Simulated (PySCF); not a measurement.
A side-by-side comparison of computed properties.

First species: C4H9N2PSi.
SMILES: `C[SiH](C)N1C=PC=N1`

Second species: C5H10F2O2.
SMILES: `C(OC(F)(F)COC)C`

Levels: PBE0/pcSseg-1 for dipole moment, HOMO energy, LUMO energy and HOMO–LUMO gap; GFN2-xTB for rotational constant A and rotational constant C. Geometries: GFN2-xTB. Each species is one conformer at its optimised geometry, gas phase, non-relativistic unless stated. Electronic properties by PySCF.

Dipoles, sizes and rotational constants follow the conformer. The torsions of the flexible species, by atom-mapped SMILES:
- `[CH3:1][SiH:2]([CH3:3])[n:4]1[cH:5][p:6][cH:7][n:8]1`: C1–Si2–N4–C5 -120°
- `[CH3:1][CH2:2][O:3][C:4]([F:5])([F:6])[CH2:7][O:8][CH3:9]`: C1–C2–O3–C4 -90°, C2–O3–C4–F5 -56°, O3–C4–C7–O8 40°, C4–C7–O8–C9 65°

Problem. Which has the higher rotational constant A?

Solution. The first: 3.156 GHz against 2.729 GHz, a difference of 0.427 GHz.

Problem. Which of the two has the higher HOMO energy, and by how much?

Solution. The first: -6.87 eV against -7.66 eV, a difference of 0.79 eV.

Problem. Which has the higher dipole moment?

Solution. The first: 2.83 D against 1.30 D, a difference of 1.53 D.

Problem. Which has the higher rotational constant C?

Solution. The second: 0.966 GHz against 0.826 GHz, a difference of 0.140 GHz.

Problem. Which has the higher LUMO energy?

Solution. The second: 1.59 eV against -0.48 eV, a difference of 2.07 eV.

Problem. Which of the two has the higher HOMO–LUMO gap, and by how much?

Solution. The second: 9.25 eV against 6.39 eV, a difference of 2.86 eV.

On the first: The dipole matches unit charges of opposite sign 0.59 Å apart (1 e·Å = 4.8032 D).

On the second: The dipole matches unit charges of opposite sign 0.27 Å apart (1 e·Å = 4.8032 D).

Timing: of two timed runs behind this (PBE0/pcSseg-1 NMR shielding; inputs of 17 to 19 atoms), the shorter needed 31 s of wall time and the longer 63 s, on one thread of Arm Neoverse N1 or Intel Xeon Platinum 8488C. The hosts were shared with other jobs.
